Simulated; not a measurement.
Lr I, 103 electrons, occupied as [Rn] 5f14 6d1 7s1 7p1 (not the ground configuration).

All-electron calculation, scalar-relativistic Kohn-Sham, PBE, spin-polarised, spherical densities, point nucleus; open shells are filled with parallel spins first (spin-orbit coupling, left out, can overturn this in heavy ions). Program: a radial shooting solver on a logarithmic mesh with Libxc functionals.

Energy parts (eV):
part                       energy
total                 -1021763.45
kinetic                1280329.73
electron-nucleus      -2659461.44
Hartree                 373226.02
exchange-correlation    -15857.76

Orbitals (lengths in bohr, moments of r in powers of bohr; r(max) is where P^2 peaks):
orbital,occ.,eigenvalue (eV),r(max)
1s up,1,-154352.6,0.006451
1s down,1,-154352.6,0.006451
2s up,1,-30201.52,0.04001
2s down,1,-30201.50,0.04001
2p up,3,-23828.25,0.03566
2p down,3,-23828.23,0.03566
3s up,1,-7888.838,0.1145
3s down,1,-7888.836,0.1145
3p up,3,-6166.365,0.1206
3p down,3,-6166.363,0.1206
3d up,5,-4948.208,0.09921
3d down,5,-4948.202,0.09922
4s up,1,-2137.523,0.2538
4s down,1,-2137.510,0.2538
4p up,3,-1578.907,0.2777
4p down,3,-1578.893,0.2777
4d up,5,-1114.566,0.2801
4d down,5,-1114.550,0.2801
4f up,7,-654.1659,0.2385
4f down,7,-654.1536,0.2385
5s up,1,-501.2544,0.5133
5s down,1,-501.2351,0.5133
5p up,3,-320.8473,0.5789
5p down,3,-320.8344,0.5789
5d up,5,-159.5488,0.6430
5d down,5,-159.5308,0.6430
6s up,1,-72.6707,1.069
6s down,1,-72.4758,1.068
6p up,3,-31.5602,1.318
6p down,3,-31.0777,1.315
5f up,7,-13.3175,0.7626
5f down,7,-13.1777,0.7622
7s up,1,-6.7946,2.862
7s down,0,-5.1975,2.820
6d up,1,-2.9412,2.094
7p up,1,-2.1431,4.232

The highest occupied level is 7p up at -2.143 eV. The configuration is held as typed, so some empty levels lie below it. Spin moment in Bohr magnetons: 3. The density falls to 0.001 e/bohr^3 at r = 5.25 bohr.

Cost: the run behind this took 0.46 s of wall time on one thread (processor not recorded).
